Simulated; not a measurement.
A set of 12 reactions (ligand exchange), with CCSD(T)/CBS values in kJ/mol:

| reaction | ΔE |
| --- | --- |
| `[Cl][GeH2][GeH2][Cl]` + H₂Se → `[Cl][GeH2][SeH]` + `[Cl][GeH3]` | -27.0 |
| `O[SiH](F)CS` + `CBO` → `CBO[SiH](O)F` + CH₃SH | -110.4 |
| `C=C[Si](N)(O)O` + `CN[Si](N)(F)F` → `CN([Si](N)(O)O)[Si](N)(F)F` + `C=C` | -63.8 |
| `[OH][Ti]([F])([F])[Br]` + H₂S → `[OH][Ti]([F])([F])[SH]` + HBr | 57.6 |
| `C[Si](O)(F)Cl` + `N=C=O` → `C[Si](F)(Cl)N=C=O` + H₂O | 11.0 |
| `[F][Ti]([F])([SH])[Cl]` + HCl → `[F][Ti]([F])([Cl])[Cl]` + H₂S | -52.2 |
| `[F][Sn][Br]` + `CNC` → `C[N](C)[Sn][F]` + HBr | 88.2 |
| `BN=CF` + `N=CO` → `BN=CO` + `N=CF` | 5.7 |
| `[CH3][Zr]([NH2])([OH])[F]` + CH₃OH → `C[O][Zr]([CH3])([NH2])[OH]` + H–F | 36.6 |
| `C=CB(C)[SiH3]` + NH₃ → `C=CB(N)[SiH3]` + CH₄ | -133.4 |
| `CC(C)[S][Al]([CH3])[CH3]` + NH₃ → `[CH3][Al]([CH3])[NH2]` + `CC(C)S` | 22.1 |
| `C[SiH2][CH2][AlH][SH]` + H–F → `[F][AlH][SH]` + `C[SiH2]C` | -167.8 |

Calculated with an electronic-structure code (gas phase, PBE0-D4/def2-TZVP geometries, no zero-point term in ΔE). CCSD(T)/CBS is the MP2 limit (def2-TZVPP, def2-QZVPP) plus CCSD(T) − MP2 in def2-TZVPP, frozen cores. This one scheme is used for every species. Functionals use def2-TZVPP. B3LYP here is the variant with VWN-RPA as its local correlation; programs differ in this. def2 core potentials past Kr. For Br, Ge, Se, Sn, Ti, Zr outer-core shells are correlated without core-valence functions, which leaves a few kJ/mol of doubt a bond. Scalar relativity is left out up to krypton. One conformer a species, not always the lowest.

Task: Give the mean, mean absolute and largest difference (level minus CCSD(T)/CBS, kJ/mol) for: r2SCAN-D4, B3LYP-D4, ωB97X-V, ωB97M-V, B2PLYP, PBE, r2SCAN, PBE0, HF/def2-TZVPP, SCS-MP2/def2-TZVPP, MP2/def2-QZVPP, SCS-MP2/def2-QZVPP, HF/CBS(def2), MP2/CBS(def2). (Best estimate.)

Result: The calculation gave: 
```csv
level,mean,mean absolute,largest
r2SCAN-D4,1.2,3.4,12.6
B3LYP-D4,0.1,3.2,7.5
ωB97X-V,0.9,3.9,12.9
ωB97M-V,1.0,3.6,10.8
B2PLYP,-1.0,5.4,-15.4
PBE,4.4,6.2,14.9
r2SCAN,1.3,4.5,14.3
PBE0,3.6,4.9,15.2
HF/def2-TZVPP,-2.1,14.8,37.9
SCS-MP2/def2-TZVPP,-2.3,2.8,-7.7
MP2/def2-QZVPP,-1.2,2.1,-4.9
SCS-MP2/def2-QZVPP,-1.9,2.6,-8.1
HF/CBS(def2),-2.7,15.5,38.0
MP2/CBS(def2),-0.5,1.9,-4.7
```

The largest T1 diagnostic in the set is 0.025, for `[F][Ti]([F])([SH])[Cl]` (customary mark 0.02).

CCSD(T)/CBS is a level of theory with its own doubt, and the functionals carry their triple-zeta basis error, so these figures describe this set and don't rank the functionals.

Wall-clock times of runs on species here (2 to 20 atoms): PBE0-D4/def2-TZVPP single point (44 runs), 0.15 to 6 s each on 2 to 4 threads, plus one NVIDIA H100 GPU for 5 of the runs; B97M-V/def2-TZVPP single point (36 runs), 0.45 to 12 s each on 2 to 4 threads, plus one NVIDIA H100 GPU for 4 of the runs; MP2/def2-QZVPP single point (27 runs), 3.7 to 45 s each on 2 to 4 threads, plus one NVIDIA H100 GPU for 5 of the runs; PBE0-D4/def2-TZVP vibrational analysis (34 runs), 0.8 s to 4.1 min each on 2 to 4 threads, plus one NVIDIA H100 GPU for 2 of the runs. They ran on various AMD EPYC, Arm Neoverse and Intel Xeon processors (where recorded). Some hosts and some GPUs were shared, so the times are rough. The program was a development build.
